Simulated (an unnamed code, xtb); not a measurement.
One start relaxed at several levels (xtb for GFN2-xTB, else the unnamed code in def2-TZVP; the unnamed code runs unrestricted): H8NSi3 (intended: SMILES [SiH2]N([SiH3])[SiH3]), all coordinates scaled by 0.88.

```xyz
12

Si    -0.9135    -0.8591     1.1467
N     -0.1670    -0.0590     0.0680
Si     1.2515    -0.4536    -0.3539
Si    -0.7985     1.1957    -0.5444
H     -0.8942    -2.1101     0.8524
H     -0.4393    -0.6090     2.3176
H      1.2123    -0.9108    -1.5558
H      1.6450    -1.3602     0.4680
H      2.0182     0.5771    -0.2820
H     -0.2760     2.2556    -0.0244
H     -2.0588     1.1337    -0.2790
H     -0.5799     1.1998    -1.8134
```
Charge 0, spin multiplicity 2.

Saddle points are followed down their imaginary modes. Bonds are judged by distance (1.2 times the sum of covalent radii, 1.32 for bridging hydrogen, 1.5 where pieces are held stiffly; atoms across a flat four-ring of two O, N, S or halogen bridges, and doubly bridged s-block atoms, are not joined).

The multiplicity alone is fixed; the levels may sit in different spatial states.

```csv
level,first stationary point,lowering from it (kcal/mol),final structure,point group,N–Si bonds (Å),Si–H bonds (Å),lowest mode (cm⁻¹),"rough cost (core-s, shared machine)"
GFN2-xTB,minimum,0.0,same bonds,C1,1.741 to 1.748,1.460 to 1.467,37,-
PBE,"first-order saddle, 65i cm⁻¹",0.3,same bonds,C1,1.753 to 1.757,1.495 to 1.505,74,1000
PBE0,minimum,0.0,same bonds,C1,(withheld),(withheld),76,1000
```

Estimate the withheld PBE0 entries.


- PBE0, N–Si bonds (Å): 1.737 to 1.742
- PBE0, Si–H bonds (Å): 1.486 to 1.494

GFN2-xTB: This xTB method has no spin polarisation; the multiplicity only sets the occupations.
PBE, PBE0: At the end point <S²> = 0.75.
